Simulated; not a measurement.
The tellurium ion Te1.75+, configuration [Kr] 4d10 5s2 5p(up 2.25, down 0) (fractional occupations, a model configuration).

All-electron calculation, scalar-relativistic Kohn-Sham, LDA (Slater exchange, Perdew-Wang correlation), spin-polarised, spherical densities, point nucleus. Program: a radial shooting solver on a logarithmic mesh with Libxc functionals.

Energy parts (hartree):
part                        energy
total                  -6788.04650
kinetic                 7110.57197
electron-nucleus      -16395.88119
Hartree                 2666.63627
exchange-correlation    -169.37355

Orbitals (lengths in bohr, moments of r in powers of bohr; <r^-3> diverges for s and p1/2; r(max) is where P^2 peaks):
orbital  occ.  eigenvalue (hartree)   r(max)   <1/r>  <r^-3>
1s up       1             -1161.661  0.01795   55.52       -
1s down     1             -1161.658  0.01795   55.52       -
2s up       1             -178.6990   0.1015   12.71       -
2s down     1             -178.6975   0.1015   12.71       -
2p up       3             -160.5728  0.08124   12.18    5390
2p down     3             -160.5705  0.08124   12.18    5390
3s up       1             -36.03745   0.2930   4.537       -
3s down     1             -36.03478   0.2930   4.538       -
3p up       3             -30.14470   0.2865   4.319    1019
3p down     3             -30.14179   0.2865   4.319    1019
3d up       5             -21.20830   0.2376   4.086   140.5
3d down     5             -21.20558   0.2376   4.087   140.5
4s up       1              -6.64302   0.7005   1.826       -
4s down     1              -6.63715   0.7006   1.826       -
4p up       3              -4.81284   0.7374   1.667   195.9
4p down     3              -4.80618   0.7375   1.668   196.1
4d up       5              -2.14838   0.8106   1.369   19.67
4d down     5              -2.13672   0.8102   1.375   19.82
5s up       1              -1.14955    1.759  0.6542       -
5s down     1              -1.09276    1.744  0.6590       -
5p up    2.25              -0.77099    2.052  0.5444   21.37
5p down     0              -0.71216    2.044  0.5420   21.33

The highest occupied level is 5p up at -20.980 eV. Summed over all electrons, <r^2> = 42.03 bohr^2, which gives a Langevin (diamagnetic) susceptibility term of -33.3 x 10^-6 cm^3/mol. Spin moment in Bohr magnetons: 2.25. The density falls to 0.001 e/bohr^3 at r = 3.99 bohr.

Timing: the calculation behind this took 0.3 s on one thread (processor not recorded).
